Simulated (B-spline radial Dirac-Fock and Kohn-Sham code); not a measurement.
Calculated with a B-spline atomic structure program, using multi-electron Dirac-Fock with separately optimised hole states, Breit and Lamb-shift corrections added in first order. Correlation and solid-state effects are left out.

Question: Identify the element and charge state from the binding energies below (tabulated ground configuration; the least bound level is included).

| level | binding energy (eV) |
| --- | --- |
| L3 | 20276.6 |
| M2 | 6976.0 |
| M5 | 4956.7 |
| N4 | 1752.9 |
| O1 | 1135.4 |
| O2 | 1049.0 |
| O3 | 952.8 |

Answer: Bk²⁹⁺: Z = 97 with 68 electrons, [Xe] 4f14.

Question: An atom or ion in its tabulated ground configuration has these computed binding energies (the last is its least bound level). Which is it?

```
level  binding energy (eV)
   1s              36774.5
   2s               8352.8
   2p               7912.7
```

Answer: I⁴⁵⁺: Z = 53 with 8 electrons, [He] 2s2 2p4. The hydrogen-like estimate √(E/Ry) = 52.0 for the K level lies 1.0 below Z (screening lowers it, relativity raises it); the outermost level, at 7912.7 eV, fixes the charge.

Question: An atom or ion in its tabulated ground configuration has these computed binding energies (the last is its least bound level). Which is it?

```
level  binding energy (eV)
   1s               8477.2
   2s               1161.2
2p1/2               1020.2
   3s                247.4
3p1/2                200.7
3p3/2                198.2
   3d                130.3
```

Answer: Ni⁶⁺: Z = 28 with 22 electrons, [Ar] 3d4. The hydrogen-like estimate √(E/Ry) = 25.0 for the K level lies 3.0 below Z; the outermost level, at 130.3 eV, fixes the charge.

Question: Identify the element and charge state from the binding energies below (tabulated ground configuration; the least bound level is included).

```tsv
level	binding energy (eV)
M1	10165.3
M2	9754.8
M3	8419.4
M5	7543.6
N1	4688.6
N3	4056.3
N4,5	3731.5
```

Answer: Es⁵⁸⁺: Z = 99 with 41 electrons, [Kr] 4d5.
